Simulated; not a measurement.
`C[SiH2][AsH2]` + `BC(O)OC` → `BC(O)[SiH2]C` + `CO[AsH2]`  (redistribution)

Calculated with an electronic-structure code (gas phase, PBE0-D4/def2-TZVP geometries, no zero-point term in ΔE). CCSD(T)/CBS adds triple-zeta CCSD(T) − MP2 to the extrapolated MP2 energy (def2 sets, frozen cores). Functionals use def2-TZVPP. B3LYP here is the variant with VWN-RPA as its local correlation; programs differ in this. For As outer-core shells are correlated without core-valence functions, which leaves a few kJ/mol of doubt a bond. Scalar relativity is left out up to krypton. One conformer a species, not always the lowest. Close contacts that the SMILES don't draw, and that count in the energies: O···B 1.65 Å in `BC(O)OC`.

| level | ΔE (kcal/mol) | difference from CCSD(T)/CBS |
| --- | --- | --- |
| PBE-D4 | 6.6 | 2.6 |
| r2SCAN-D4 | 6.0 | 2.0 |
| PBE0-D4 | 6.1 | 2.1 |
| B3LYP-D4 | 2.5 | -1.5 |
| ωB97X-V | 3.8 | -0.2 |
| ωB97M-V | 3.5 | -0.5 |
| B2PLYP | 3.6 | -0.4 |
| PBE | 7.2 | 3.2 |
| r2SCAN | 6.1 | 2.1 |
| PBE0 | 6.6 | 2.6 |
| B3LYP | 3.5 | -0.5 |
| HF/def2-TZVPP | -0.7 | -4.7 |
| MP2/def2-TZVPP | 4.5 | 0.5 |
| SCS-MP2/def2-TZVPP | 3.0 | -1.0 |
| CCSD/def2-TZVPP | 3.5 | -0.5 |
| CCSD(T)/def2-TZVPP | 4.5 | 0.5 |
| HF/def2-QZVPP | -1.4 | -5.4 |
| MP2/def2-QZVPP | 3.9 | -0.1 |
| SCS-MP2/def2-QZVPP | 2.4 | -1.6 |
| HF/CBS(def2) | -1.5 | -5.5 |
| MP2/CBS(def2) | 3.9 | -0.1 |
| CCSD/CBS(def2) | 3.0 | -1.0 |
| CCSD(T)/CBS | 4.0 | 0 |

Largest T1 diagnostic among the species: 0.013.

The D4 term adds −1.0 kcal/mol with B3LYP and −0.5 kcal/mol with PBE0; it sums over pairs of atoms, weighted by their polarisabilities, and B3LYP, whose exchange is more repulsive, gets the larger term. In def2-TZVPP, CCSD(T) changes the Hartree–Fock value by +5.2 kcal/mol (the triples alone add +1.0 kcal/mol) and MP2 changes it by +5.2 kcal/mol.

CCSD(T)/CBS has its own doubt, a few kJ/mol and more with outer-core shells, so smaller differences from it don't rank the levels.

Wall-clock times of runs on species here (8 to 14 atoms): PBE-D4/def2-TZVPP single point (4 runs), 2 to 3.3 s each; B3LYP-D4/def2-TZVPP single point (4 runs), 3 to 7 s each; B97M-V/def2-TZVPP single point (3 runs), 7 to 13 s each; wB97M-V/def2-TZVPP single point (4 runs), 8 to 16 s each; PBE0-D4/def2-TZVP relaxation (4 runs), 17 to 57 s each; CCSD(T)/def2-TZVPP single point (4 runs), 51 s to 5.1 min each. They ran on 2 to 4 threads of Arm Neoverse V1 or Arm Neoverse V2 (where recorded). Some hosts were shared, so the times are rough. The program was a development build.
